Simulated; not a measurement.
Values are calculated unless marked as measured or tabulated.
Species: Rf+. Configuration: [Rn] 5f14 7s2 7p1 (not the ground configuration). Code: a radial shooting solver on a logarithmic mesh with Libxc functionals. Model: Dirac Kohn-Sham, PBE, spin-unpolarised, spherical densities, point nucleus; open shells are shared between the two j in proportion to 2j + 1.

Spin-orbit splittings of the eigenvalues, e(l+1/2) - e(l-1/2), with zeta = 2 splitting/(2l+1) and mean radii in bohr:

shell  occ.  splitting (eV)  zeta (eV)  <r> j=l-1/2  <r> j=l+1/2
2p        6            7211       4807      0.03659      0.04864
3p        6            1714       1143       0.1129       0.1344
3d       10           317.4      126.9       0.1151       0.1211
4p        6           473.5      315.7       0.2574       0.2977
4d       10           81.64      32.66       0.2904       0.3016
4f       14           23.20      6.628       0.2827       0.2880
5p        6           126.8      84.55       0.5390       0.6225
5d       10           18.45      7.379       0.6734       0.7010
5f       14           2.991     0.8544       0.9255       0.9542
6p        6           20.82      13.88        1.254        1.519
7p        1           2.077      1.384        3.563        4.246

Cost: the calculation behind this needed 0.26 s of wall time on one thread (processor not recorded).
